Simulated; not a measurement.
Reaction (redistribution): `O[SiH](O)O` + `C=CBC[SiH3]` → `C=C[SiH](O)O` + `OBC[SiH3]`

Gas-phase electronic energies from the program, PBE0-D4/def2-TZVP geometries. CBS: MP2 limit from def2 TZ/QZ plus the TZ coupled-cluster correction, frozen cores. One conformer a species, not always the lowest.

```tsv
level	ΔE (kJ/mol)
MP2/def2-TZVPP	-7.1
CCSD(T)/def2-TZVPP	-9.6
```

Problem. What does CCSD(T)/CBS give? (Best estimate.)

Solution. The calculation gave: -6.9 kJ/mol. The listed levels differ from it by -0.2, -2.7 kJ/mol.

Largest T1 diagnostic among the species: 0.012.

In def2-TZVPP, CCSD(T) changes the Hartree–Fock value by −5.6 kJ/mol (the triples alone add −0.9 kJ/mol) and MP2 changes it by −3.1 kJ/mol. From PBE to PBE0 (25 % exact exchange), in def2-TZVPP and without D4, ΔE moves by +4.3 kJ/mol.

CCSD(T)/CBS has its own doubt, a few kJ/mol and more with outer-core shells, so smaller differences from it don't rank the levels.

Wall times of runs on species here: CCSD(T)/def2-TZVPP single point (4 runs), 58 s to 3.9 min each. They ran on 2 to 4 threads of various Arm Neoverse and Intel Xeon processors (where recorded). Some shared hosts; development build.
